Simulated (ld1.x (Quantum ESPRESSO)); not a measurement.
## Varying the TM potential for Np

Base potential:

```json
{"Element": "Np", "Generator": "ld1.x (Quantum ESPRESSO) 7.5", "Type": "norm-conserving Troullier–Martins (Kleinman–Bylander form)", "Functional": "PBE", "Relativity": "fully relativistic", "Frozen core": "[Xe] 4f14 5d10", "Valence charge": "15", "Reference configuration": "5f4 6s2 6p6 6d1 7s0 7p0 (charge +2)", "Partial waves": "6p (bound): rc 1.65 bohr; 6d (bound): rc 2.95 bohr; 5f (bound): rc 1.15 bohr; 6s (bound): rc 1.55 bohr", "Local potential": "the s channel", "Core correction": "Bessel-smoothed model core, default radius (core density twice the valence density)"}
```

Open shells are filled in proportion to 2j + 1 (rel_dist='average').

Cutoffs, loose and tight: the cutoffs (Ry, on a coarse ladder) from which the occupation-weighted sum of valence levels, in a spherical-Bessel basis at the reference potential, stays within 10 and 1 mRy of its value at 400 Ry. They do not see the model core or the augmentation charge, which bear on the density cutoff. Test errors are all-electron minus pseudo excitation energies from the reference, over the configurations 5f4 6s2 6p6 6d1 7s2 7p0; 5f4 6s2 6p6 6d1 7s1 7p0; 5f4 6s2 6p6 6d0 7s0 7p0; 5f4 6s2 6p6 6d1 7s0 7p1; 5f5 6s2 6p6 6d0 7s2 7p0; 5f5 6s2 6p6 6d1 7s0 7p0; 5f3 6s2 6p6 6d1 7s2 7p0. A dash means not determined; rows that change the core or the reference have their own tests. The largest error is taken over the tests solved by every variant that gives reliable tests at all: 5f3 6s2 6p6 6d1 7s2 7p0; 5f4 6s2 6p6 6d0 7s0 7p0; 5f4 6s2 6p6 6d1 7s1 7p0; 5f4 6s2 6p6 6d1 7s2 7p0; 5f5 6s2 6p6 6d0 7s2 7p0; 5f5 6s2 6p6 6d1 7s0 7p0.

Cutoffs are not given where the Bessel-basis levels miss the radial ones by over 6 mRy, ghosts where they miss by over 20 mRy; a channel whose overlap is not positive is not tested.

| change | outcome | bound ghosts | largest test error (meV) |
| --- | --- | --- | --- |
| base | generated | not determined | +210 |
| wave 6d (bound): rc 2.95 bohr becomes 6d (bound): rc 2.08 bohr | generated | not determined | +209 |
| wave 6d (bound): rc 2.95 bohr becomes 6d (bound): rc 2.44 bohr | generated | not determined | +209 |
| wave 6d (bound): rc 2.95 bohr becomes 6d (bound): rc 2.68 bohr | generated | not determined | +210 |
| wave 6d (bound): rc 2.95 bohr becomes 6d (bound): rc 3.20 bohr | generated | not determined | +211 |
| wave 6d (bound): rc 2.95 bohr becomes 6d (bound): rc 3.60 bohr | generated | not determined | +211 |
| wave 6d (bound): rc 2.95 bohr becomes 6d (bound): rc 4.04 bohr | generated | not determined | +208 |
| wave 6d (bound): rc 2.95 bohr becomes 6d (bound): rc 4.44 bohr | generated | not determined | +204 |

Cost: 8 timed runs behind this took 3.7 to 5.7 s of wall time each (median 3.8 s), on one thread (processor not recorded).
